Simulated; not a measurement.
Values are calculated unless marked as measured or tabulated.
Task: The mean radii <r> (bohr) of the occupied orbitals of an atom or ion are listed with their occupations. Code: a radial shooting solver on a logarithmic mesh with Libxc functionals. Model: scalar-relativistic Kohn-Sham, Wu-Cohen GGA, spin-polarised, spherical densities, finite nucleus; Fermi nuclear charge, rms radius of each element as measured or else 0.836 A^(1/3) + 0.57 fm.

| orbital | occ. | <r> |
|---|---|---|
| 1s up | 1 | 0.01260 |
| 1s down | 1 | 0.01260 |
| 2s up | 1 | 0.05285 |
| 2s down | 1 | 0.05285 |
| 2p up | 3 | 0.04999 |
| 2p down | 3 | 0.04999 |
| 3s up | 1 | 0.1365 |
| 3s down | 1 | 0.1365 |
| 3p up | 3 | 0.1419 |
| 3p down | 3 | 0.1419 |
| 3d up | 5 | 0.1295 |
| 3d down | 5 | 0.1295 |
| 4s up | 1 | 0.2939 |
| 4s down | 1 | 0.2939 |
| 4p up | 3 | 0.3188 |
| 4p down | 3 | 0.3188 |
| 4d up | 5 | 0.3298 |
| 4d down | 5 | 0.3298 |
| 4f up | 7 | 0.3215 |
| 4f down | 7 | 0.3214 |
| 5s up | 1 | 0.6017 |
| 5s down | 1 | 0.6007 |
| 5p up | 3 | 0.6803 |
| 5p down | 3 | 0.6789 |
| 5d up | 5 | 0.7901 |
| 5d down | 5 | 0.7886 |
| 6s up | 1 | 1.327 |
| 6s down | 1 | 1.335 |
| 6p up | 3 | 1.676 |
| 6p down | 3 | 1.691 |
| 5f up | 7 | 1.226 |
| 7s up | 1 | 3.556 |
| 5f down | 2 | 1.258 |

Name the element and its charge. Open shells, if any, are filled with parallel spins first.

Result: Z = 97, berkelium, charge +1: Bk+ in [Rn] 5f9 7s1. The 1s radius gives Z: for a bare nucleus <r> = (2 gamma + 1)/(2Z) with gamma = sqrt(1 - (Z/c)^2), 0.01244 bohr for Z = 97, and screening makes it slightly larger (0.01260 here). The occupations add up to 96, and the charge is Z minus that.

Run time: the calculation behind this took 0.33 s (wall time) on one thread (processor not recorded).
